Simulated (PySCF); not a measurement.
A species of formula C7H9P has this rotational fingerprint, computed with CAM-B3LYP/def2-SVPD in PySCF (dipole) on a GFN2-xTB geometry, gas phase:

- Rotational constants: A = 3262, B = 1211, C = 894.1 MHz
- Dipole components: |μa| = 0.13 D, |μb| = 0.67 D, |μc| = 0.51 D
- Inertial defect: -7.07 u·Å²
- κ: -0.73

Problem. Which structure is it? (One computed conformer of each.)
A. `[CH2:1]=[CH:2][c:3]1[pH:4][cH:5][cH:6][c:7]1[CH3:8]` with C1–C2–C3–P4 2°
B. `Cc1cpcc(C)c1`
C. `[CH3:1][PH:2][c:3]1[cH:4][cH:5][cH:6][cH:7][cH:8]1` with C1–P2–C3–C4 106°
D. `[CH3:1][c:2]1[cH:3][cH:4][cH:5][cH:6][c:7]1[PH2:8]` with C6–C7–P8–H -116° and -23°
E. `[CH3:1][CH2:2][c:3]1[cH:4][cH:5][cH:6][cH:7][p:8]1` with C1–C2–C3–C4 86°
F. `[CH2:1]=[CH:2][c:3]1[cH:4][pH:5][c:6]([CH3:7])[cH:8]1` with C1–C2–C3–C4 -178°

Solution. F. It is C=Cc1c[pH]c(C)c1, an asymmetric top. The candidates at the same level (rigid rotor, commonest isotopes):

```
          SMILES  A (MHz)  B (MHz)  C (MHz)  μa (D)  μb (D)  μc (D)  Δ (u·Å²)  point group                        rotor
C=Cc1c[pH]c(C)c1     3262     1211    894.1    0.13    0.67    0.51     -7.07            –               asymmetric top
      CPc1ccccc1     3944     1110    977.5    0.50    0.01    1.15    -66.44           C1  near-prolate asymmetric top
      CCc1ccccp1     3125     1402     1054    0.09    1.46    0.07    -42.71           C1               asymmetric top
  C=Cc1[pH]ccc1C     2283     1802     1022    0.82    1.00    0.51     -7.15            –               asymmetric top
      Cc1ccccc1P     2870     1498    997.3    0.58    0.22    0.55     -6.64            –               asymmetric top
    Cc1cpcc(C)c1     2176     1756    983.7    0.00    2.12    0.01     -6.25      near C2               asymmetric top
```

`CPc1ccccc1` has A 21 % too high; `C=Cc1[pH]ccc1C` has B 49 % too high; `Cc1ccccc1P` has B 24 % too high; `Cc1cpcc(C)c1` has B 45 % too high; `CCc1ccccp1` has C 18 % too high. No structure here is proved a minimum.

Timing: 6 timed runs behind this (TDDFT CAM-B3LYP/def2-SVPD; inputs of 17 atoms) took 35 s to 2.5 min of wall time each (median 56 s), on one thread of Arm Neoverse V1 or Arm Neoverse V2 (where recorded). Some hosts were shared with other jobs.
